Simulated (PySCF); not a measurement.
**Finite-field polarisability of I⁻ (iodine, charge -1)**

[Xe], closed-shell 1S. Computed with PySCF 2.14 in aug-cc-pwCVDZ-PP with ECP28MDF (6s5p4d1f, 48 functions), with scalar relativity through the core potential. Frozen: 4s2 4p6 4d10. Energy changes in a uniform field (μhartree):

```
axis  F (au)        HF       MP2      CCSD   CCSD(T)
   x   0.002   -97.982  -102.003  -103.076  -104.180
   x   0.004  -392.059  -408.165  -412.466  -416.891
```

Q: Derive α along x at CCSD(T) from the two fields.

A: With ΔE = −αF²/2 − γF⁴/24, α = −(16 ΔE(F) − ΔE(2F))/(6F²) = 52.08 bohr³.

Q: And the mean polarisability at each level?

A: HF 48.99, MP2 51.00, CCSD 51.53, CCSD(T) 52.08 bohr³.

The polarisability of an anion needs two sets of diffuse s and p functions; this basis lacks them, so these values show the method and not the converged property.

A double-zeta set is small for polarisabilities.
